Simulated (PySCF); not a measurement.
PySCF job for CF2, SMILES F[C]F (connectivity only; charge and spin as stated), charge +1, multiplicity 2, r2SCAN/def2-TZVPD. Coordinates come from a PBE0-D3(BJ)/def2-TZVP optimisation. The isomer is the one that the SMILES or the coordinates give; other isomers of the formula were not compared.

```python
import numpy as np
from pyscf import gto, scf, dft, lo
from pyscf.data import radii
from pyscf.prop.polarizability import uks as pol

mol = gto.M(
    atom='''
    F     0.00000000   -1.07476153   -0.14092070
    C     0.00000000    0.00000000    0.42276211
    F     0.00000000    1.07476153   -0.14092070
    ''',
    basis='def2-TZVPD',
    charge=1,
    spin=1,
    max_memory=1600,
    verbose=4,
)
mf = dft.UKS(mol, xc='r2scan').density_fit(auxbasis='def2-universal-jkfit')
mf.grids.level = 4
mf.conv_tol = 1e-10
mf.max_cycle = 100
mf.kernel()
fine, coarse = mf.grids, dft.Grids(mol).set(level=1).build(with_non0tab=True)
for _ in range(3):  # follow internal instabilities
    mf.grids = coarse
    mo, _, stable, _ = mf.stability(return_status=True, nroots=4)
    mf.grids = fine
    if stable:
        break
    mf.kernel(mf.make_rdm1(mo, mf.mo_occ))
mf.analyze()

# [left out here: the lines that compute and print the populations, bond orders and multipoles]
```

Log of the run:

```
[...]
MO #94  energy= 6.54565613875306   | 6.55727945127543   occ= 0 | 0
MO #95  energy= 6.61999488798686   | 6.64231547438049   occ= 0 | 0
MO #96  energy= 6.72925172940002   | 6.7518772322411    occ= 0 | 0
MO #97  energy= 6.78949986166522   | 6.79566326402412   occ= 0 | 0
MO #98  energy= 6.80890155924404   | 6.82208762509494   occ= 0 | 0
MO #99  energy= 6.91790520351029   | 6.94433184173295   occ= 0 | 0
MO #100 energy= 7.18481557120565   | 7.20964493842492   occ= 0 | 0
MO #101 energy= 7.19982334669805   | 7.22284366355864   occ= 0 | 0
MO #102 energy= 7.23106956510959   | 7.24278706854821   occ= 0 | 0
MO #103 energy= 7.46693325029519   | 7.49156502578717   occ= 0 | 0
MO #104 energy= 7.60941669086706   | 7.64138530250278   occ= 0 | 0
MO #105 energy= 8.1185249896649    | 8.13350846213887   occ= 0 | 0
MO #106 energy= 8.14383807377486   | 8.15137876734807   occ= 0 | 0
MO #107 energy= 8.16049621515256   | 8.1789611566857    occ= 0 | 0
MO #108 energy= 8.19413348268321   | 8.20627419465953   occ= 0 | 0
MO #109 energy= 8.53922164607143   | 8.55308261449039   occ= 0 | 0
MO #110 energy= 8.59125693293871   | 8.60120505634326   occ= 0 | 0
MO #111 energy= 8.71686822865411   | 8.74027042489391   occ= 0 | 0
MO #112 energy= 8.73071163401562   | 8.7657004666947    occ= 0 | 0
MO #113 energy= 8.9235003771156    | 8.94507489101344   occ= 0 | 0
MO #114 energy= 8.99151207412563   | 9.01070339186181   occ= 0 | 0
MO #115 energy= 22.5574796633682   | 22.5581447852015   occ= 0 | 0
MO #116 energy= 56.8018985905931   | 56.8035469238048   occ= 0 | 0
MO #117 energy= 56.9358511154492   | 56.9375718294005   occ= 0 | 0

To work with the spin densities directly, `use mulliken_meta_spin()` only printing them here.

 ** Mulliken spin pop alpha/beta on meta-lowdin orthogonal AOs **
 ** Mulliken Spin Density (per AO)  **
spin_pop of  0 F 1s       -0.00000
spin_pop of  0 F 2s        0.00292
spin_pop of  0 F 3s        0.00024
spin_pop of  0 F 4s        0.00023
spin_pop of  0 F 5s        0.00009
spin_pop of  0 F 6s        0.00003
spin_pop of  0 F 2px      -0.02043
spin_pop of  0 F 2py      -0.00342
spin_pop of  0 F 2pz       0.09636
spin_pop of  0 F 3px       0.00053
spin_pop of  0 F 3py       0.00058
spin_pop of  0 F 3pz       0.00160
spin_pop of  0 F 4px      -0.00003
spin_pop of  0 F 4py       0.00007
spin_pop of  0 F 4pz       0.00000
spin_pop of  0 F 5px      -0.00001
spin_pop of  0 F 5py       0.00008
spin_pop of  0 F 5pz       0.00003
spin_pop of  0 F 3dxy     -0.00011
spin_pop of  0 F 3dyz      0.00013
spin_pop of  0 F 3dz^2    -0.00007
spin_pop of  0 F 3dxz      0.00001
spin_pop of  0 F 3dx2-y2    0.00016
spin_pop of  0 F 4dxy     -0.00002
spin_pop of  0 F 4dyz      0.00014
spin_pop of  0 F 4dz^2     0.00002
spin_pop of  0 F 4dxz     -0.00001
spin_pop of  0 F 4dx2-y2    0.00005
spin_pop of  0 F 5dxy      0.00002
spin_pop of  0 F 5dyz      0.00004
spin_pop of  0 F 5dz^2     0.00005
spin_pop of  0 F 5dxz     -0.00001
spin_pop of  0 F 5dx2-y2    0.00003
spin_pop of  0 F 4f-3      0.00002
spin_pop of  0 F 4f-2      0.00000
spin_pop of  0 F 4f-1     -0.00001
spin_pop of  0 F 4f+0      0.00001
spin_pop of  0 F 4f+1     -0.00000
spin_pop of  0 F 4f+2      0.00003
spin_pop of  0 F 4f+3     -0.00000
spin_pop of  1 C 1s       -0.00001
spin_pop of  1 C 2s        0.36756
spin_pop of  1 C 3s        0.00220
spin_pop of  1 C 4s        0.00059
spin_pop of  1 C 5s        0.00011
spin_pop of  1 C 6s        0.00001
spin_pop of  1 C 2px       0.04073
spin_pop of  1 C 2py      -0.00271
spin_pop of  1 C 2pz       0.42917
spin_pop of  1 C 3px       0.00061
spin_pop of  1 C 3py       0.00045
spin_pop of  1 C 3pz       0.00368
spin_pop of  1 C 4px       0.00005
spin_pop of  1 C 4py       0.00014
spin_pop of  1 C 4pz       0.00006
spin_pop of  1 C 3dxy     -0.00006
spin_pop of  1 C 3dyz     -0.00030
spin_pop of  1 C 3dz^2    -0.00073
spin_pop of  1 C 3dxz     -0.00106
spin_pop of  1 C 3dx2-y2    0.00112
spin_pop of  1 C 4dxy      0.00003
spin_pop of  1 C 4dyz      0.00012
spin_pop of  1 C 4dz^2    -0.00009
spin_pop of  1 C 4dxz     -0.00006
spin_pop of  1 C 4dx2-y2   -0.00003
spin_pop of  1 C 5dxy     -0.00001
spin_pop of  1 C 5dyz     -0.00001
spin_pop of  1 C 5dz^2    -0.00004
spin_pop of  1 C 5dxz     -0.00002
spin_pop of  1 C 5dx2-y2    0.00007
spin_pop of  1 C 4f-3     -0.00001
spin_pop of  1 C 4f-2     -0.00001
spin_pop of  1 C 4f-1     -0.00018
spin_pop of  1 C 4f+0     -0.00001
spin_pop of  1 C 4f+1      0.00000
spin_pop of  1 C 4f+2      0.00011
spin_pop of  1 C 4f+3     -0.00007
spin_pop of  2 F 1s       -0.00000
spin_pop of  2 F 2s        0.00292
spin_pop of  2 F 3s        0.00024
spin_pop of  2 F 4s        0.00023
spin_pop of  2 F 5s        0.00009
spin_pop of  2 F 6s        0.00003
spin_pop of  2 F 2px      -0.02043
spin_pop of  2 F 2py      -0.00342
spin_pop of  2 F 2pz       0.09636
spin_pop of  2 F 3px       0.00053
spin_pop of  2 F 3py       0.00058
spin_pop of  2 F 3pz       0.00160
spin_pop of  2 F 4px      -0.00003
spin_pop of  2 F 4py       0.00007
spin_pop of  2 F 4pz       0.00000
spin_pop of  2 F 5px      -0.00001
spin_pop of  2 F 5py       0.00008
spin_pop of  2 F 5pz       0.00003
spin_pop of  2 F 3dxy     -0.00011
spin_pop of  2 F 3dyz      0.00013
spin_pop of  2 F 3dz^2    -0.00007
spin_pop of  2 F 3dxz      0.00001
spin_pop of  2 F 3dx2-y2    0.00016
spin_pop of  2 F 4dxy     -0.00002
spin_pop of  2 F 4dyz      0.00014
spin_pop of  2 F 4dz^2     0.00002
spin_pop of  2 F 4dxz     -0.00001
spin_pop of  2 F 4dx2-y2    0.00005
spin_pop of  2 F 5dxy      0.00002
spin_pop of  2 F 5dyz      0.00004
spin_pop of  2 F 5dz^2     0.00005
spin_pop of  2 F 5dxz     -0.00001
spin_pop of  2 F 5dx2-y2    0.00003
spin_pop of  2 F 4f-3      0.00002
spin_pop of  2 F 4f-2      0.00000
spin_pop of  2 F 4f-1     -0.00001
spin_pop of  2 F 4f+0      0.00001
spin_pop of  2 F 4f+1     -0.00000
spin_pop of  2 F 4f+2      0.00003
spin_pop of  2 F 4f+3     -0.00000
 ** Mulliken Spin Density (per atom)  **
spin density of  0 F =      0.07932
spin density of  1 C =      0.84137
spin density of  2 F =      0.07932
 ** Mulliken pop alpha/beta on meta-lowdin orthogonal AOs **
 ** Mulliken pop       alpha | beta **
pop of  0 F 1s        0.99998 | 0.99998
pop of  0 F 2s        0.89281 | 0.88989
pop of  0 F 3s        0.00217 | 0.00193
pop of  0 F 4s        0.00059 | 0.00036
pop of  0 F 5s        0.00035 | 0.00026
pop of  0 F 6s        0.00028 | 0.00025
pop of  0 F 2px       0.85020 | 0.87063
pop of  0 F 2py       0.80728 | 0.81070
pop of  0 F 2pz       0.93315 | 0.83679
pop of  0 F 3px       0.00371 | 0.00318
pop of  0 F 3py       0.00259 | 0.00202
pop of  0 F 3pz       0.00433 | 0.00273
pop of  0 F 4px       0.00047 | 0.00050
pop of  0 F 4py       0.00035 | 0.00028
pop of  0 F 4pz       0.00057 | 0.00056
pop of  0 F 5px       0.00005 | 0.00005
pop of  0 F 5py       0.00026 | 0.00018
pop of  0 F 5pz       0.00029 | 0.00026
pop of  0 F 3dxy      0.00152 | 0.00162
pop of  0 F 3dyz      0.00320 | 0.00307
pop of  0 F 3dz^2     0.00105 | 0.00113
pop of  0 F 3dxz      0.00038 | 0.00037
pop of  0 F 3dx2-y2    0.00290 | 0.00274
pop of  0 F 4dxy      0.00017 | 0.00019
pop of  0 F 4dyz      0.00094 | 0.00080
pop of  0 F 4dz^2     0.00027 | 0.00025
pop of  0 F 4dxz      0.00006 | 0.00007
pop of  0 F 4dx2-y2    0.00083 | 0.00078
pop of  0 F 5dxy      0.00009 | 0.00008
pop of  0 F 5dyz      0.00027 | 0.00023
pop of  0 F 5dz^2     0.00021 | 0.00016
pop of  0 F 5dxz      0.00005 | 0.00006
pop of  0 F 5dx2-y2    0.00017 | 0.00014
pop of  0 F 4f-3      0.00010 | 0.00008
pop of  0 F 4f-2      0.00004 | 0.00004
pop of  0 F 4f-1      0.00007 | 0.00007
pop of  0 F 4f+0      0.00006 | 0.00006
pop of  0 F 4f+1      0.00000 | 0.00000
pop of  0 F 4f+2      0.00015 | 0.00012
pop of  0 F 4f+3      0.00005 | 0.00005
pop of  1 C 1s        0.99996 | 0.99997
pop of  1 C 2s        0.68778 | 0.32022
pop of  1 C 3s        0.00842 | 0.00621
pop of  1 C 4s        0.00176 | 0.00117
pop of  1 C 5s        0.00042 | 0.00031
pop of  1 C 6s        0.00002 | 0.00001
pop of  1 C 2px       0.27423 | 0.23349
pop of  1 C 2py       0.32742 | 0.33013
pop of  1 C 2pz       0.63254 | 0.20337
pop of  1 C 3px       0.00697 | 0.00636
pop of  1 C 3py       0.00912 | 0.00867
pop of  1 C 3pz       0.00883 | 0.00515
pop of  1 C 4px       0.00041 | 0.00036
pop of  1 C 4py       0.00249 | 0.00235
pop of  1 C 4pz       0.00071 | 0.00064
pop of  1 C 3dxy      0.00190 | 0.00197
pop of  1 C 3dyz      0.00211 | 0.00241
pop of  1 C 3dz^2     0.00174 | 0.00247
pop of  1 C 3dxz      0.00063 | 0.00169
pop of  1 C 3dx2-y2    0.00208 | 0.00097
pop of  1 C 4dxy      0.00095 | 0.00092
pop of  1 C 4dyz      0.00060 | 0.00048
pop of  1 C 4dz^2     0.00039 | 0.00049
pop of  1 C 4dxz      0.00007 | 0.00013
pop of  1 C 4dx2-y2    0.00032 | 0.00035
pop of  1 C 5dxy      0.00068 | 0.00068
pop of  1 C 5dyz      0.00072 | 0.00073
pop of  1 C 5dz^2     0.00032 | 0.00036
pop of  1 C 5dxz      0.00013 | 0.00015
pop of  1 C 5dx2-y2    0.00043 | 0.00036
pop of  1 C 4f-3      0.00039 | 0.00041
pop of  1 C 4f-2      0.00009 | 0.00010
pop of  1 C 4f-1      0.00023 | 0.00041
pop of  1 C 4f+0      0.00015 | 0.00016
pop of  1 C 4f+1      0.00001 | 0.00000
pop of  1 C 4f+2      0.00061 | 0.00050
pop of  1 C 4f+3      0.00036 | 0.00043
pop of  2 F 1s        0.99998 | 0.99998
pop of  2 F 2s        0.89281 | 0.88989
pop of  2 F 3s        0.00217 | 0.00193
pop of  2 F 4s        0.00059 | 0.00036
pop of  2 F 5s        0.00035 | 0.00026
pop of  2 F 6s        0.00028 | 0.00025
pop of  2 F 2px       0.85020 | 0.87063
pop of  2 F 2py       0.80728 | 0.81070
pop of  2 F 2pz       0.93315 | 0.83679
pop of  2 F 3px       0.00371 | 0.00318
pop of  2 F 3py       0.00259 | 0.00202
pop of  2 F 3pz       0.00433 | 0.00273
pop of  2 F 4px       0.00047 | 0.00050
pop of  2 F 4py       0.00035 | 0.00028
pop of  2 F 4pz       0.00057 | 0.00056
pop of  2 F 5px       0.00005 | 0.00005
pop of  2 F 5py       0.00026 | 0.00018
pop of  2 F 5pz       0.00029 | 0.00026
pop of  2 F 3dxy      0.00152 | 0.00162
pop of  2 F 3dyz      0.00320 | 0.00307
pop of  2 F 3dz^2     0.00105 | 0.00113
pop of  2 F 3dxz      0.00038 | 0.00037
pop of  2 F 3dx2-y2    0.00290 | 0.00274
pop of  2 F 4dxy      0.00017 | 0.00019
pop of  2 F 4dyz      0.00094 | 0.00080
pop of  2 F 4dz^2     0.00027 | 0.00025
pop of  2 F 4dxz      0.00006 | 0.00007
pop of  2 F 4dx2-y2    0.00083 | 0.00078
pop of  2 F 5dxy      0.00009 | 0.00008
pop of  2 F 5dyz      0.00027 | 0.00023
pop of  2 F 5dz^2     0.00021 | 0.00016
pop of  2 F 5dxz      0.00005 | 0.00006
pop of  2 F 5dx2-y2    0.00017 | 0.00014
pop of  2 F 4f-3      0.00010 | 0.00008
pop of  2 F 4f-2      0.00004 | 0.00004
pop of  2 F 4f-1      0.00007 | 0.00007
pop of  2 F 4f+0      0.00006 | 0.00006
pop of  2 F 4f+1      0.00000 | 0.00000
pop of  2 F 4f+2      0.00015 | 0.00012
pop of  2 F 4f+3      0.00005 | 0.00005
In total            12.00000 | 11.00000
 [note: PySCF takes these on meta-Lowdin orbitals]
 ** Mulliken atomic charges   ( Nelec_alpha | Nelec_beta ) **
charge of  0F =      0.05528  (     4.51202      4.43270 )
charge of  1C =      0.88944  (     2.97596      2.13460 )
charge of  2F =      0.05528  (     4.51202      4.43270 )

WARN: System has nonzero charge 1; the dipole moment is origin-dependent.
Location of origin: [0. 0. 0.]

Dipole moment(X, Y, Z, Debye):  0.00000, -0.00000,  0.98627
Mulliken charges [0.1104 0.7791 0.1104] spin [0.099 0.802 0.099]
lowdin charges [0.4289 0.1422 0.4289] spin [0.1653 0.6694 0.1653]
meta_lowdin charges [0.0553 0.8894 0.0553] spin [0.0793 0.8414 0.0793]
bond order F1-C2: Mayer 1.491, Wiberg (Lowdin) 2.530
bond order F1-F3: Mayer 0.020, Wiberg (Lowdin) 0.486
bond order C2-F3: Mayer 1.491, Wiberg (Lowdin) 2.530
dipole / D [ 0.     -0.      0.9863] traceless quadrupole (Buckingham) / D A [[-0.6656  0.     -0.    ]
 [ 0.      1.596   0.    ]
 [-0.      0.     -0.9304]]
ESP charges [0.182  0.6361 0.182 ]
Isotropic polarizability 11.1190398366
Polarizability anisotropy 5.35703577417
```

The calculation finished and met its thresholds.

Cost: very roughly 90 core-seconds.
